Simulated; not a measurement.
Computed with an electronic-structure code on PBE0-D4/def2-TZVP structures; ΔE is electronic, products minus reactants. CCSD(T)/CBS adds triple-zeta CCSD(T) − MP2 to the extrapolated MP2 energy (def2 sets, frozen cores). This one scheme is used for every species. DFT in def2-TZVPP. For Se outer-core shells are correlated without core-valence functions, which leaves a few kJ/mol of doubt a bond. Scalar relativity is left out up to krypton. One conformer a species, not always the lowest.

Consider the formal exchange of groups at the Se–C bond: `[SeH]C1OCS1` + `[NH2][AlH2]` → `[NH2][AlH][SeH]` + `C1OCS1`.

Q: Is it downhill or uphill in electronic energy at CCSD(T)/CBS, and by how much? (Estimate.)

A: Computed: Downhill: ΔE = -155.4 kJ/mol.

Q: What do these levels give: r2SCAN-D4, PBE, r2SCAN, PBE0, HF/def2-TZVPP, SCS-MP2/def2-QZVPP? (Estimate.)

A: the program gave: r2SCAN-D4 -154.0, PBE -146.7, r2SCAN -154.9, PBE0 -158.1, HF/def2-TZVPP -175.1, SCS-MP2/def2-QZVPP -153.0 kJ/mol.

Largest T1 diagnostic among the species: 0.012.

In def2-TZVPP, CCSD(T) changes the Hartree–Fock value by +22.5 kJ/mol (the triples alone add +4.9 kJ/mol) and MP2 changes it by +23.5 kJ/mol. The D4 term adds +6.4 kJ/mol with B3LYP and +3.2 kJ/mol with PBE0; it sums over pairs of atoms, weighted by their polarisabilities, and B3LYP, whose exchange is more repulsive, gets the larger term. From PBE to PBE0 (25 % exact exchange), in def2-TZVPP and without D4, ΔE moves by −11.4 kJ/mol.

B3LYP here is the variant with VWN-RPA as its local correlation; programs differ in this.

Wall-clock times of runs on species here (6 to 9 atoms): PBE0-D4/def2-TZVPP single point (4 runs), 1.5 to 3.8 s each on 2 to 4 threads; MP2/def2-QZVPP single point (3 runs), 12 to 27 s each on 2 to 4 threads; CCSD(T)/def2-TZVPP single point (4 runs), 8 s to 3.8 min each on 2 to 4 threads; CCSD(T)/def2-QZVPP single point, 77 s on 2 threads. They ran on various Arm Neoverse and Intel Xeon processors (where recorded). Some hosts were shared, so the times are rough. The program was a development build.
